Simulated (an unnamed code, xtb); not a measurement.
**Ligand exchange: SiH(CH3)(OH)(SiH3) + C2H8Si → SiH(CH3)(SiH3)2 + C2H6O**

Species: SiH(CH3)(OH)(SiH3), singlet; C2H8Si `CC[SiH3]`, singlet; SiH(CH3)(SiH3)2, singlet; C2H6O (ethanol) `CCO`, singlet. The partners trade OH for SiH3: Si–OH and C–SiH3 bonds give way to Si–SiH3 and C–OH.

Shapes, held fixed at every level: PBE0-D4/def2-TZVP. Flexible molecules stand in one conformer, not always the lowest. Programs: unnamed code, xtb 6.7.1. The zero-point and thermal change to 298 K, harmonic and unscaled (PBE0-D4/def2-TZVP), is +3.9 kJ/mol.

```json
{"level": "GFN0-xTB", "kind": "semi-empirical", "ΔH(298 K) (kJ/mol)": "+63.7", "less CCSD(T)/CBS estimate": "-94.4"}
{"level": "HF/def2-SVP", "kind": "Hartree–Fock", "ΔH(298 K) (kJ/mol)": "+142.5", "less CCSD(T)/CBS estimate": "-15.6"}
{"level": "r2SCAN-D4/def2-TZVPP", "kind": "meta-GGA", "ΔH(298 K) (kJ/mol)": "+150.4", "less CCSD(T)/CBS estimate": "-7.7"}
{"level": "wB97M-V/def2-TZVPP", "kind": "range-separated hybrid", "ΔH(298 K) (kJ/mol)": "+160.2", "less CCSD(T)/CBS estimate": "+2.1"}
{"level": "MP2/def2-TZVPP", "kind": "perturbation theory", "ΔH(298 K) (kJ/mol)": "+167.5", "less CCSD(T)/CBS estimate": "+9.4"}
{"level": "CCSD(T)/def2-SVP", "kind": "coupled cluster or CI", "ΔH(298 K) (kJ/mol)": "+129.4", "less CCSD(T)/CBS estimate": "-28.7"}
{"level": "CCSD(T)/def2-TZVPP", "kind": "coupled cluster or CI", "ΔH(298 K) (kJ/mol)": "+155.0", "less CCSD(T)/CBS estimate": "-3.1"}
{"level": "CCSD/def2-TZVPP", "kind": "coupled cluster or CI", "ΔH(298 K) (kJ/mol)": "+157.6", "less CCSD(T)/CBS estimate": "-0.5"}
{"level": "CCSD(T)/CBS estimate", "kind": "coupled cluster or CI", "ΔH(298 K) (kJ/mol)": "+158.1", "less CCSD(T)/CBS estimate": "0.0"}
```

The highest level, CCSD(T)/CBS estimate, gives ΔH(298 K) = +158.1 kJ/mol; the levels span +63.7 to +167.5. GFN0-xTB strays far from the other rows. The column of differences is taken from that level and isn't an error. No measured value is set beside it here. The CBS estimate extrapolates MP2 from def2-TZVPP and def2-QZVPP and adds CCSD(T) − MP2 in the triple-zeta set, cores frozen.

Run times (wall time), on Intel Xeon Platinum 8259CL (Skylake/Cascade Lake) or Intel Xeon Platinum 8375C (Ice Lake), where recorded: PBE0-D4/def2-TZVP vibrational analysis in the unnamed code (4 runs, 9 to 14 atoms), 63 s to 3.7 min each on 2 to 4 threads. Each time covers all that its run computed. Some hosts were shared, so the times are rough. The unnamed code was a development build.
